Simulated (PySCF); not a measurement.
The dipole of `C[SiH2]C[C@@H]1CC[Si@H]1F` from its density and from atomic charges.

Coordinates (GFN2-xTB, Å) and charges (e) from the PBE0/pcSseg-1 density (PySCF):

| atom | x | y | z | Mulliken | IAO | Hirshfeld | ESP-fitted |
| --- | --- | --- | --- | --- | --- | --- | --- |
| C1 | 3.030 | 0.254 | -0.008 | -0.6325 | -0.7170 | -0.2119 | -0.5212 |
| Si2 | 1.699 | 1.043 | -1.107 | +0.6351 | +0.7616 | +0.3438 | +0.6196 |
| C3 | 0.186 | -0.106 | -1.239 | -0.4533 | -0.5281 | -0.1631 | -0.6068 |
| C4 | -0.441 | -0.455 | 0.105 | -0.6024 | -0.3949 | -0.1125 | +0.1014 |
| C5 | -1.722 | -1.326 | 0.028 | -0.1489 | -0.2527 | -0.0705 | -0.0831 |
| C6 | -2.585 | -0.618 | 1.094 | -0.5474 | -0.5748 | -0.1696 | -0.4246 |
| Si7 | -1.383 | 0.859 | 1.121 | +1.0604 | +1.1774 | +0.4450 | +0.6485 |
| F8 | -0.743 | 1.225 | 2.565 | -0.4253 | -0.5290 | -0.2125 | -0.3356 |
| H9 | 3.316 | -0.732 | -0.365 | +0.1369 | +0.1536 | +0.0421 | +0.1329 |
| H10 | 3.927 | 0.866 | 0.015 | +0.1421 | +0.1587 | +0.0433 | +0.1257 |
| H11 | 2.682 | 0.147 | 1.016 | +0.1437 | +0.1559 | +0.0428 | +0.1125 |
| H12 | 1.281 | 2.329 | -0.530 | -0.0804 | -0.1334 | -0.0829 | -0.1568 |
| H13 | 2.235 | 1.264 | -2.459 | -0.0868 | -0.1286 | -0.0857 | -0.1564 |
| H14 | -0.569 | 0.364 | -1.873 | +0.1311 | +0.1353 | +0.0340 | +0.1380 |
| H15 | 0.473 | -1.033 | -1.744 | +0.1420 | +0.1402 | +0.0360 | +0.1442 |
| H16 | 0.309 | -0.965 | 0.717 | +0.1576 | +0.1411 | +0.0374 | +0.0394 |
| H17 | -2.178 | -1.238 | -0.958 | +0.1154 | +0.1330 | +0.0386 | +0.0613 |
| H18 | -1.551 | -2.383 | 0.229 | +0.1316 | +0.1389 | +0.0400 | +0.0471 |
| H19 | -3.615 | -0.452 | 0.788 | +0.1407 | +0.1475 | +0.0352 | +0.1034 |
| H20 | -2.611 | -1.175 | 2.029 | +0.1496 | +0.1552 | +0.0419 | +0.1206 |
| H21 | -1.752 | 2.150 | 0.573 | -0.1092 | -0.1399 | -0.0709 | -0.1101 |

Problem. Compute μ = Σ q r for each scheme (1 e·Å = 4.803 D) and compare with the dipole of the full density.

Solution. The full density gives (-0.51, -1.12, -1.16) D, 1.69 D in size; dipole vectors point from the negative to the positive end.

```tsv
scheme	μx	μy	μz	size (D)	share of the full size (%)	angle to the full dipole (°)
Mulliken	-0.75	1.51	-2.21	2.78	164	75
IAO	-0.91	0.96	-2.63	2.94	174	61
Hirshfeld	-0.28	-0.08	-0.93	0.98	58	37
ESP-fitted	-0.51	-1.12	-1.21	1.73	102	1
```

Problem. Which set comes closest?

Solution. Length of the difference vector: ESP-fitted 0.05 D, Hirshfeld 1.09 D, IAO 2.58 D, Mulliken 2.85 D. Closest: ESP-fitted. The schemes that divide the density aren't constrained to reproduce the dipole.

Problem. What is left for the Hirshfeld atoms' own dipoles?

Solution. The Hirshfeld atoms' densities add up to the full density, so μ = Σ q r + Σ (atomic dipoles). The atomic dipoles sum to (-0.51, -1.12, -1.16) − (-0.28, -0.08, -0.93) = (-0.23, -1.04, -0.23) D, 1.09 D in size.

Problem. With the origin at the mean of the coordinates, (0.000, 0.001, 0.000) Å, which are the largest single terms, by size, of the ESP-fitted dipole along the direction of the full one?

Solution. F8 +3.77, Si7 -2.86, C1 +2.71, C3 -2.51, Si2 -1.34 D; all 21 atoms together +1.72 D. The single terms depend on the origin, their sum doesn't.

Problem. Give the size of the full dipole in other units.

Solution. 1.69 D = 0.666 au = 0.352 e·Å = 5.65 × 10⁻³⁰ C·m.

Isolated species at its GFN2-xTB geometry (one conformer only).

These values come from a run that also computed NMR shieldings. Hardware: one thread, Arm Neoverse V1 (aarch64), shared host. Cost: 49 s, 0.96 GiB resident at most.

The values belong to the conformer `[CH3:1][SiH2:2][CH2:3][C@@H:4]1[CH2:5][CH2:6][Si@H:7]1[F:8]`: C1–Si2–C3–C4 58°, Si2–C3–C4–C5 177°.
